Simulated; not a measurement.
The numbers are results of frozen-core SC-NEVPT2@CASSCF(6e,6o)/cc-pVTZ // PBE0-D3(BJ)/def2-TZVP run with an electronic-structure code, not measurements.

Input:
```yaml
crystal:
  periodic: [false, false, false]
  atoms:
    - { symbol: O, position_ang: [-1.915833, -0.39961, 0.153139] }
    - { symbol: C, position_ang: [-0.788885, -0.034531, -0.006752] }
    - { symbol: Si, position_ang: [0.862069, -0.886286, 0.499241] }
    - { symbol: Cl, position_ang: [2.35714, 0.398581, -0.137429] }
    - { symbol: H, position_ang: [-0.514492, 0.921845, -0.508199] }
basis:
  gaussian: { orbitals: cc-pVTZ }
correlation:
  method: sc_nevpt2
  active_space: { window: { electrons: 6, orbitals: 6 } }
magnetization:
  spin_polarized: false
  initial_magnetization: 2
```

Output:

```
WARN dft: RAYON_NUM_THREADS=2 ignored (pool sized by the plan → 2); use --threads N
Functional definition: HF
851 factors; integrals over basis functions are off by at most 8.7e-4 eV
mean field evaluation 1: about -23445.8904 eV, gradient 3.4e1 eV
mean field evaluation 2: about -23445.8995 eV, gradient 3.4e1 eV
mean field evaluation 4: about -23449.1751 eV, gradient 5.3e0 eV
mean field evaluation 8: about -23449.5664 eV, gradient 1.6e0 eV
mean field evaluation 16: about -23449.9147 eV, gradient 8.2e-3 eV
mean field -23449.91467400 eV, -861.7684693464 hartree, gradient 2.0e-6 eV, S^2 2.000000; 1 other end points of the search recorded, 0 dependent functions left out
reference -23449.91467400 eV, -861.7684693464 hartree; 24, 22 occupied and 118, 120 virtual orbitals, 851 factors
state -23451.83009605 eV, -861.8388598084 hartree
state -23451.83009605 eV, -861.8388598084 hartree; corrected -23466.97626338 eV, -862.3954711914 hartree
Total energy: -23466.97626338 eV, -862.3954711914 hartree
```
